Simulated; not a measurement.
Reactions of C2H6ClGa (`C[CH2][GaH][Cl]`).

Computed with an electronic-structure code on PBE0-D4/def2-TZVP structures; ΔE is electronic, products minus reactants. CBS: MP2 limit from def2 TZ/QZ plus the TZ coupled-cluster correction, frozen cores. This one scheme is used for every species. DFT in def2-TZVPP. B3LYP here is the variant with VWN-RPA as its local correlation; programs differ in this. For Ga outer-core shells are correlated without core-valence functions, which leaves a few kJ/mol of doubt a bond. Scalar relativity is left out up to krypton. Each species was taken in one conformer, which may not be the lowest.

```
                                                                     reaction  CCSD(T)/CBS(def2) (kcal/mol)
       `C[CH2][GaH][Cl]` + `C[NH][GaH2]` → `C[N](C)[GaH2]` + `[CH3][GaH][Cl]`                           3.1
               `C[CH2][GaH][Cl]` + `OC(F)(F)F` → `CCOC(F)(F)F` + `[Cl][GaH2]`                          14.5
`C[CH2][GaH][Cl]` + `F[SiH]([SiH3])S` → `CS[SiH](F)[SiH3]` + `[CH3][GaH][Cl]`                           0.0
  `C[CH2][GaH][Cl]` + `[OH][Al]([F])[F]` → `CC[O][Al]([F])[F]` + `[Cl][GaH2]`                          19.4
                                 `C[CH2][GaH][Cl]` + H₂ → `[Cl][GaH2]` + `CC`                             ?
```

Fill in the missing values. (An estimate is asked.)

Computed: `C[CH2][GaH][Cl]` + H₂ → `[Cl][GaH2]` + `CC`: -6.5 kcal/mol.

Largest T1 diagnostic: 0.015, for `C[N](C)[GaH2]`.

Wall times of runs on species here: PBE0-D4/def2-TZVP vibrational analysis (12 runs), 0.15 s to 2.8 min each. They ran on 2 to 4 threads of various AMD EPYC, Arm Neoverse and Intel Xeon processors (where recorded), plus one NVIDIA H100 GPU for one of the runs. Some shared hosts and GPUs; development build.
